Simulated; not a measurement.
Reactions of CH8ClNSi2 (`CN[SiH]([SiH3])Cl`).

Calculated with an electronic-structure code (gas phase, PBE0-D4/def2-TZVP geometries, no zero-point term in ΔE). CCSD(T)/CBS is the MP2 limit (def2-TZVPP, def2-QZVPP) plus CCSD(T) − MP2 in def2-TZVPP, frozen cores. This one scheme is used for every species, atoms too. Functionals use def2-TZVPP. No spin–orbit coupling; open shells (•) take unrestricted orbitals. Spin–orbit coupling would lower the free atoms: a little for C, Cl, Si. For Ge outer-core shells are correlated without core-valence functions, so the limit isn't a true one: a few kJ/mol of doubt a bond, and 10 to 20 or more in all where bonds break to atoms. Scalar relativity is left out up to krypton. One conformer a species, not always the lowest.

| reaction | ωB97X-V (eV) | HF/CBS(def2) (eV) | MP2/CBS(def2) (eV) |
| --- | --- | --- | --- |
| `CN[SiH]([SiH3])Cl` + `B1CN1` → `[SiH3]N1BC1` + `CN[SiH2]Cl` | -0.73 | -1.05 | -0.85 |
| `CN[SiH]([SiH3])Cl` → `[SiH3][SiH2]Cl` + `C=N` | 2.02 | 1.66 | 2.12 |
| `CN[SiH]([SiH3])Cl` + `[OH][GeH2][SH]` → `[SiH3][O][GeH2][SH]` + `CN[SiH2]Cl` | -1.04 | -1.39 | -1.15 |
| `CN[SiH]([SiH3])Cl` + H₂ → `[SiH3][SiH2]Cl` + CH₃NH₂ | 0.45 | 0.23 | 0.58 |
| `CN[SiH]([SiH3])Cl` + CH₃OH → `CN[SiH](Cl)OC` + SiH₄ | -1.20 | -1.46 | -1.27 |
| `CN[SiH]([SiH3])Cl` + `C=N` → `C=N[SiH]([SiH3])Cl` + CH₃NH₂ | 0.15 | 0.10 | 0.13 |
| `CN[SiH]([SiH3])Cl` + H₂ → `CN[SiH2]Cl` + SiH₄ | -0.26 | -0.62 | -0.23 |
| `CN[SiH]([SiH3])Cl` + `OC1=C(F)C1` → `COC1=C(F)C1` + `N[SiH]([SiH3])Cl` | 0.05 | -0.02 | 0.08 |
| `CN[SiH]([SiH3])Cl` + `CCC(C)(C)CC` → `CCC(C)(C)C(C)C` + `N[SiH]([SiH3])Cl` | -0.32 | -0.20 | -0.41 |
| `CN[SiH]([SiH3])Cl` → C• + Cl• + 8 H• + N• + 2 Si• | 45.18 | 33.14 | 45.08 |

Give the CCSD(T)/CBS values in the same order. (An estimate is asked.)

Computed: -0.77, 1.95, -1.07, 0.49, -1.20, 0.15, -0.24, 0.06, -0.37, 44.88 eV.

Largest T1 diagnostic: 0.013, for `B1CN1`.

Wall times of runs on species here (2 to 26 atoms): PBE0-D4/def2-TZVPP single point (19 runs), 0.05 to 5.5 s each on 2 to 6 threads, plus one NVIDIA H100 GPU for 3 of the runs; PBE0-D4/def2-TZVP vibrational analysis (13 runs), 0.15 s to 6.6 min each on 2 to 4 threads. They ran on various AMD EPYC, Arm Neoverse and Intel Xeon processors (where recorded). Some hosts and some GPUs were shared with other jobs. The program was a development build.
